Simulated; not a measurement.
Values are calculated unless marked as measured or tabulated.
All-electron atom: Po58+ in [Ar] 3d8.

Code: a radial shooting solver on a logarithmic mesh with Libxc functionals. Model: scalar-relativistic Kohn-Sham, LB94 model potential, spin-polarised, spherical densities, finite nucleus; open shells are filled with parallel spins first (spin-orbit coupling, left out, can overturn this in heavy ions); Fermi nuclear charge, rms radius 5.5628 fm.

Energy parts (hartree):
| part | energy |
|---|---|
| kinetic | 22226.8256 |
| electron-nucleus | -44061.1412 |
| Hartree | 2886.4759 |
(The LB94 potential has no energy functional, so no total or exchange-correlation energy is given.)

Orbitals (lengths in bohr, moments of r in powers of bohr; r(max) is where P^2 peaks):
| orbital | occ. | eigenvalue (hartree) | r(max) |
|---|---|---|---|
| 1s up | 1 | -3573.057 | 0.009473 |
| 1s down | 1 | -3573.069 | 0.009473 |
| 2s up | 1 | -754.7645 | 0.05512 |
| 2s down | 1 | -754.7254 | 0.05511 |
| 2p up | 3 | -664.2781 | 0.04607 |
| 2p down | 3 | -664.2571 | 0.04607 |
| 3s up | 1 | -275.3502 | 0.1534 |
| 3s down | 1 | -274.9347 | 0.1534 |
| 3p up | 3 | -249.2969 | 0.1532 |
| 3p down | 3 | -248.8873 | 0.1533 |
| 3d up | 5 | -225.3199 | 0.1236 |
| 3d down | 3 | -224.9054 | 0.1235 |

The highest occupied level is 3d down at -6120.0 eV. The density falls to 0.001 e/bohr^3 at r = 0.55 bohr.

The run behind this took 0.1 s on one thread (processor not recorded).
